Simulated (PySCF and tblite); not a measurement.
The numbers below are computed, except where a source is named.
C5H4O2, numbered as in [O:1]=[CH:2][c:3]1[cH:4][cH:5][cH:6][o:7]1.

Free energies: PBE0-D3(BJ)/def2-TZVP (IEF-PCM, chloroform) on PBE0-D3(BJ)/def2-SVP structures plus GFN2-xTB thermal terms, symmetry and mirror images included. Conformers within 3 kcal/mol (GFN2-xTB free energy) were kept, 8 at most. Codes: tblite and PySCF.

Rotational constants are equilibrium values for the commonest isotopes; dipoles come from the energy level named and are polarised by its solvent model.

Torsions listed: O1–C2–C3–O7.

```tsv
conformer	shape	symmetry
1	0°	Cs
2	180°	Cs
```

Task: Give the rotational constants and dipole components.

Result: 
| conformer | A (MHz) | B (MHz) | C (MHz) | abs μa (D) | abs μb (D) | abs μc (D) | κ | Ic−Ia−Ib (u Å²) |
| --- | --- | --- | --- | --- | --- | --- | --- | --- |
| 1 | 8202 | 2106 | 1676 | 4.69 | 2.31 | 0.01 | -0.87 | 0.0 |
| 2 | 8241 | 2058 | 1646 | 4.46 | 0.62 | 0.00 | -0.88 | 0.0 |

Task: Which type of transition is strongest for conformer 1?

Result: a-type, since that component is clearly the largest; the top is near-prolate.

The run behind this (11 atoms in its input) took 68 s (wall time) on one thread of Intel Xeon 6975P-C. The host was shared with other jobs, which can slow a run.
